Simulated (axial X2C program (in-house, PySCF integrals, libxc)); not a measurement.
Which molecule has these constants?

Calculated with an axial X2C code built on PySCF integrals, spin-free (one-electron X2C) or two-component (2c: spin–orbit coupling with atomic mean-field Coulomb and Gaunt terms, which also bring small scalar terms), in Dyall basis sets with cores contracted in-house; open shells are unrestricted.

A two-component PBE0 calculation in a Dyall 3-zeta basis gave Re = 1.763 Å, ωe = 1508.5 cm⁻¹, De = 1.48 eV, dipole magnitude 0.01 D, Ω = 0.

Question: Which molecule is it?
A. BH
B. NhH
C. InH
D. GaH
E. AlH

Answer: B. The others have InH 1.849 Å and 1461.9 cm⁻¹ (Ω = 0); BH 1.241 Å and 2325.7 cm⁻¹ (Ω = 0); AlH 1.668 Å and 1642.2 cm⁻¹ (Ω = 0); GaH 1.675 Å and 1578.8 cm⁻¹ (Ω = 0).

Each entry is the lowest single determinant of a limited PBE0 search at one distance. De goes to single-determinant-based atoms at the same level (for ions the charge split of lowest energy) and is withheld (n/a) where an atom does not fit its ground term or J level. Main or longest-lived isotopes. Some light 2c atoms are not at their ground J level, so De misses part of their lowering (0.04 eV or less). The functionals have no current term, which raises determinants with orbital currents.

Timing: 5 timed runs behind this (inputs of 2 atoms) took 0.53 to 5.8 s of wall time each (median 1.9 s), on one thread of Intel Xeon at 2.3 GHz. The hosts were shared with other jobs.
